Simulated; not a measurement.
C₂H₃O₃Re⁺, that is ReO3(vinyl) with one electron fewer. Charge 1, multiplicity 2. Geometry r2SCAN-D4/def2-SVP, that of the neutral singlet; atoms count from 1.

Cartesian coordinates in Å:
```
Re 0.881 -0.304 1.044
O 0.559 0.539 2.499
O 0.333 -1.925 1.084
O 2.528 -0.174 0.595
C -0.197 0.637 -0.424
C -1.110 0.013 -1.188
H 0.008 1.709 -0.572
H -1.343 -1.051 -1.072
H -1.660 0.557 -1.966
```

In the def2 sets Re takes a core potential; there is no spin–orbit coupling.

Estimate the Mulliken populations from the PBE0/def2-TZVP orbitals of the program.


| atom | charge (e) | spin (α − β) | d electrons |
| --- | --- | --- | --- |
| Re1 | 1.43 | -0.21 | 4.47 |
| O2 | -0.28 | 0.25 | – |
| O3 | -0.33 | 0.00 | – |
| O4 | -0.28 | 0.27 | – |
| C5 | -0.22 | 0.33 | – |
| C6 | -0.04 | 0.41 | – |
| H7 | 0.25 | -0.01 | – |
| H8 | 0.24 | -0.01 | – |
| H9 | 0.24 | -0.01 | – |
Mulliken values depend strongly on the basis.

Where does the spin sit?

Summed by element: Re -0.21, O 0.52, C 0.74, H -0.04, of 1 unpaired in all. Largest on single atoms: C6 0.41, C5 0.33, O4 0.27.

And the Mayer bond orders between heavy atoms (over 0.3)?

Re1–O2 1.86 (1.71 Å); Re1–O3 1.99 (1.71 Å); Re1–O4 1.84 (1.71 Å); Re1–C5 0.94 (2.05 Å); C5–C6 1.55 (1.34 Å).
